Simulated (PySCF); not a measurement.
Species: C5H12OP2.
Z-matrix (Å and degrees, PBE0-D3(BJ)/def2-SVP geometry), rows numbered from 1:
```
C 
C   1  1.5058
O   2  1.2087  1  122.06
C   2  1.5120  1  117.11  3  -179.65
P   4  1.8674  2  111.81  1  -154.25
C   5  1.8536  4   97.87  2   167.22
C   5  1.8587  4  101.23  2   -93.13
P   7  1.8713  5  115.87  4    59.86
H   1  1.1024  2  109.43  3  -113.39
H   1  1.0970  2  109.94  3     6.87
H   1  1.1012  2  110.78  3   128.95
H   4  1.1068  2  107.60  1    83.67
H   4  1.1022  2  110.77  1   -32.07
H   6  1.1010  5  109.48  4   -72.47
H   6  1.1024  5  113.17  4    49.34
H   6  1.1006  5  108.90  4   170.28
H   7  1.1045  5  109.60  4   -60.55
H   7  1.1014  5  106.12  4  -176.39
H   8  1.4251  7   98.03  5    64.30
H   8  1.4333  7   95.26  5   158.86
```

Computed with PySCF at PBE0/pcSseg-1, non-relativistic, on one gas-phase PBE0-D3(BJ)/def2-SVP geometry that isn't relaxed in the solvent. The solvent is an IEF-PCM continuum (cavity from Bondi-type radii × 1.2). Only the electrostatic response of the medium enters.

```json
{"run": "gas", "E − E(gas) (kcal/mol)": "0.00", "HOMO (eV)": "-6.66", "HOMO–LUMO gap (eV)": "6.18", "dipole (D)": "3.48"}
{"run": "P", "E − E(gas) (kcal/mol)": "-7.07", "HOMO (eV)": "-6.70", "HOMO–LUMO gap (eV)": "6.25", "dipole (D)": "4.83"}
{"run": "Q", "E − E(gas) (kcal/mol)": "-3.48", "HOMO (eV)": "-6.66", "HOMO–LUMO gap (eV)": "6.22", "dipole (D)": "4.10"}
```

Task: The runs were made in benzene and dichloromethane. Which run belongs to which solvent?

Result: P = dichloromethane, Q = benzene. The dielectric constants are 2.271 (benzene), 8.93 (dichloromethane), and the energy falls further as ε rises. In this model the ground state sees the solvent through ε alone.

Task: How constant is the ratio of the lowering to (ε − 1)/(2ε + 1)?

Result: 
```json
{"solvent": "benzene", "(ε − 1)/(2ε + 1)": "0.229", "E − E(gas) (kcal/mol)": "-3.48", "ratio (kcal/mol)": "-15.2", "polarisation term (kcal/mol)": "-3.82"}
{"solvent": "dichloromethane", "(ε − 1)/(2ε + 1)": "0.420", "E − E(gas) (kcal/mol)": "-7.07", "ratio (kcal/mol)": "-16.8", "polarisation term (kcal/mol)": "-8.63"}
```

The ratio changes by +10.8 % in size from benzene to dichloromethane. The polarisation term is half the interaction of the solute with the induced surface charges.

Time and hardware: 3 timed runs behind this (PBE0/pcSseg-1 NMR shielding; inputs of 20 atoms) needed 57 to 67 s of wall time each, on one thread of Arm Neoverse V1. The hosts were shared, so the times are rough.
